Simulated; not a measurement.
Cost against result

Saddle point of CH3BBrF, closed shell (CH₃BBrF ([CH3][B]([F])[Br]) → CH₂BF ([CH2][B][F]) + HBr; bonds formed: Br2–H4; bonds broken: B1–Br2, C3–H4), PBE0-D4/def2-TZVP structure:

| atom | x (Å) | y (Å) | z (Å) |
| --- | --- | --- | --- |
| B1 | -0.5658 | 0.6030 | 0.1270 |
| Br2 | 1.7970 | 1.0564 | -1.0213 |
| C3 | -0.4600 | -0.7976 | 0.1566 |
| H4 | 1.1398 | 0.0734 | -0.0224 |
| F5 | -0.8858 | 1.7961 | 0.4641 |
| H6 | -0.0444 | -1.3910 | -0.6452 |
| H7 | -0.9810 | -1.3403 | 0.9412 |

Barriers are electronic and count from the start structure reached by relaxing down the imaginary mode.

Program: an electronic-structure code. Basis: as named in each row. Cores are frozen in the correlated methods. Filled d shells of the heavier atoms are correlated. The def2 sets are not built for correlating such inner shells, so the correlated values are less sure here. B3LYP uses VWN-RPA correlation. Extrapolation: Hartree–Fock as exp(−7.88 √X), correlation as X^−2.97.

Times are rough, for one single point on 4 threads of a shared host (Intel Xeon).

The estimate by CCSD(T) at an estimated basis limit (MP2 extrapolated from triple and quadruple zeta, plus CCSD(T) − MP2 in triple zeta) is 336.6 kJ/mol.

```json
{"method": "HF", "basis": "STO-3G", "time (s)": "under 1", "barrier (kJ/mol)": "559.8", "method less estimate": "223.1"}
{"method": "PBE-D4", "basis": "STO-3G", "time (s)": "under 1", "barrier (kJ/mol)": "433.5", "method less estimate": "96.9"}
{"method": "SPW92", "basis": "def2-SVP", "time (s)": "under 1", "barrier (kJ/mol)": "307.2", "method less estimate": "-29.4"}
{"method": "PBE-D4", "basis": "def2-SVP", "time (s)": "1", "barrier (kJ/mol)": "310.1", "method less estimate": "-26.5"}
{"method": "B3LYP-D4", "basis": "6-31G", "time (s)": "1", "barrier (kJ/mol)": "353.2", "method less estimate": "16.6"}
{"method": "PBE0-D4", "basis": "def2-SVP", "time (s)": "2", "barrier (kJ/mol)": "336.5", "method less estimate": "-0.1"}
{"method": "SPW92", "basis": "def2-TZVPP", "time (s)": "2", "barrier (kJ/mol)": "298.8", "method less estimate": "-37.8"}
{"method": "PBE-D4", "basis": "def2-TZVPP", "time (s)": "3", "barrier (kJ/mol)": "302.4", "method less estimate": "-34.3"}
{"method": "BLYP-D4", "basis": "def2-TZVPP", "time (s)": "3", "barrier (kJ/mol)": "297.5", "method less estimate": "-39.1"}
{"method": "BHLYP-D4", "basis": "def2-TZVPP", "time (s)": "4", "barrier (kJ/mol)": "346.3", "method less estimate": "9.7"}
{"method": "B3LYP-D4", "basis": "def2-TZVPP", "time (s)": "4", "barrier (kJ/mol)": "318.8", "method less estimate": "-17.8"}
{"method": "PBE0-D4", "basis": "def2-TZVPP", "time (s)": "4", "barrier (kJ/mol)": "326.8", "method less estimate": "-9.8"}
{"method": "CAM-B3LYP-D4", "basis": "def2-TZVPP", "time (s)": "4", "barrier (kJ/mol)": "333.9", "method less estimate": "-2.7"}
{"method": "wB97M-V", "basis": "def2-SVP", "time (s)": "5", "barrier (kJ/mol)": "341.3", "method less estimate": "4.7"}
{"method": "r2SCAN-D4", "basis": "def2-TZVPP", "time (s)": "5", "barrier (kJ/mol)": "318.9", "method less estimate": "-17.8"}
{"method": "CCSD(T)", "basis": "def2-SVP", "time (s)": "6", "barrier (kJ/mol)": "353.3", "method less estimate": "16.7"}
{"method": "r2SCAN0-D4", "basis": "def2-TZVPP", "time (s)": "6", "barrier (kJ/mol)": "335.2", "method less estimate": "-1.4"}
{"method": "RPA on PBE", "basis": "def2-TZVPP", "time (s)": "6", "barrier (kJ/mol)": "335.9", "method less estimate": "-0.8"}
{"method": "B2PLYP", "basis": "def2-TZVPP", "time (s)": "7", "barrier (kJ/mol)": "330.5", "method less estimate": "-6.1"}
{"method": "PBE-QIDH", "basis": "def2-TZVPP", "time (s)": "8", "barrier (kJ/mol)": "345.4", "method less estimate": "8.8"}
{"method": "wB97X-V", "basis": "def2-TZVPP", "time (s)": "9", "barrier (kJ/mol)": "344.8", "method less estimate": "8.2"}
{"method": "B97M-V", "basis": "def2-TZVPP", "time (s)": "9", "barrier (kJ/mol)": "327.9", "method less estimate": "-8.8"}
{"method": "wB97M-V", "basis": "def2-TZVPP", "time (s)": "10", "barrier (kJ/mol)": "332.1", "method less estimate": "-4.6"}
{"method": "MP2", "basis": "def2-QZVPP", "time (s)": "21", "barrier (kJ/mol)": "337.8", "method less estimate": "1.2"}
{"method": "CCSD(T)", "basis": "def2-TZVPP", "time (s)": "69", "barrier (kJ/mol)": "338.9", "method less estimate": "2.3"}
```

All methods are single points on the PBE0-D4 structures.

No T1 diagnostic of these runs exceeds 0.012.

Labels in which every atom is bracketed show which atoms are joined, not bond orders.
